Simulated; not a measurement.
Values are calculated unless marked as measured or tabulated.
The promethium ion Pm3+, 58 electrons, occupied as [Xe] 4f4.

Level of theory: Dirac Kohn-Sham, BLYP, spin-unpolarised, spherical densities, point nucleus; open shells fill j = l - 1/2 first (a radial shooting solver on a logarithmic mesh with Libxc functionals).

Energy parts (eV):
total: -272834.77
kinetic: 295080.40
electron-nucleus: -665825.79
Hartree: 104156.25
exchange-correlation: -6245.63

Orbitals (lengths in bohr, moments of r in powers of bohr):
orbital  occ.  eigenvalue (eV)   <1/r>
1s1/2       2        -45016.86   67.44
2s1/2       2        -7341.438   15.99
2p1/2       2        -6953.742   15.97
2p3/2       4        -6393.313   14.30
3s1/2       2        -1625.255   5.803
3p1/2       2        -1459.102   5.717
3p3/2       4        -1346.452   5.296
3d3/2       4        -1057.684   5.168
3d5/2       6        -1033.274   5.062
4s1/2       2        -347.6487   2.419
4p1/2       2        -284.4063   2.314
4p3/2       4        -259.6715   2.173
4d3/2       4        -155.6074   1.956
4d5/2       6        -151.1912   1.921
4f5/2       4         -31.6177   1.395
4f7/2       0         -31.0893   1.381
5s1/2       2         -68.9525  0.9478
5p1/2       2         -51.3336  0.8436
5p3/2       4         -47.6766  0.7955
5d3/2       0         -24.4619  0.5696
5d5/2       0         -24.0928  0.5604
6s1/2       0         -21.9609  0.3959
6p1/2       0         -17.5009  0.3491
6p3/2       0         -16.7989  0.3370

The highest occupied level is 4f5/2 at -31.618 eV. Summed over all electrons, <r^2> = 36.90 bohr^2, which gives a Langevin (diamagnetic) susceptibility term of -29.2 x 10^-6 cm^3/mol. The density falls to 0.001 e/bohr^3 at r = 3.36 bohr. For comparison, the ionisation energy in NIST's Atomic Spectra Database is 41.2 eV (semi-empirical). In exact Kohn-Sham theory the highest level is minus the ionisation energy, but local and semilocal functionals leave it too shallow, through self-interaction and a potential that decays too fast; potentials with the right tail come closer.

Run on one thread of a shared host, so times are rough (Arm Neoverse N1): 0.23 s of CPU time, 0.23 s wall, 14 iterations on 2546 mesh points.

Beside tabulated values, note that spin-unpolarised runs miss the spin-polarisation part of the exchange energy of open shells.
